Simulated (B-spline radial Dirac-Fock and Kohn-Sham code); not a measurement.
## Dipole and non-dipole photoemission parameters of Lv 4p1/2

System: the free livermorium atom, 1s2 2s2 2p6 3s2 3p6 3d10 4s2 4p6 4d10 4f14 5s2 5p6 5d10 5f14 6s2 6p6 6d10 7s2 7p4 (predicted ground configuration); threshold 3244.7 eV (orbital energy of the model). These are calculated numbers from a radial finite-basis atomic code; the model is Dirac-Hartree-Slater photoionisation with a Latter tail; cross sections with all multipoles, angular parameters from the dipole term and its interference with E2.

For linearly polarised light dσ/dΩ = σ/(4π) [1 + β P₂(cos θ) + (δ + γ cos²θ) sin θ cos φ], with θ from the polarisation vector and φ the angle between the beam and the projection of the electron momentum on the plane normal to the polarisation.

```csv
hν (eV),σ (kb),β,γ,δ
4000,4.39,0.152,1.168,0.168
5390,4.11,0.999,1.703,-0.047
5414.7,?,?,?,?
8140,3.06,1.482,0.775,-0.066
8250,3.02,1.490,0.746,-0.065
9251.7,2.70,1.551,0.521,-0.060
15000,1.47,1.660,0.069,-0.039
```

Question: Give the values at Cr Kα (5414.7 eV).

Answer: σ = 4.10 kb, β = 1.008, γ = 1.696, δ = -0.048.
